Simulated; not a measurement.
Series: M@Si12 hexagonal prisms. Gas-phase values, no solvent. Each species was relaxed from one start; no search for lower structures was made at this level. Multiplicities of some members were assumed. In the def2 sets, heavy atoms carry core potentials.

The LUMO from two functionals at the same geometries (r2SCAN-D4/def2-SVP), both: PBE-D3(BJ)/def2-TZVP and B3LYP-D3(BJ)/def2-TZVP. B3LYP has the VWN-RPA correlation part, as in Gaussian.

```
species           PBE-D3(BJ)/def2-TZVP (eV)  B3LYP-D3(BJ)/def2-TZVP (eV)
----------------  -------------------------  ---------------------------
M = W (W@Si12)                        -4.29                        -3.49
M = Ru (Ru@Si12)                      -3.87                        -3.27
M = Os (Os@Si12)                      -3.82                        -3.21
```

Over these rows, drawn at random from the members with no instability flagged (it was tested for open shells, ions and some series alone), PBE minus B3LYP-D3(BJ): mean -0.67 eV, from -0.80 eV to -0.60 eV.
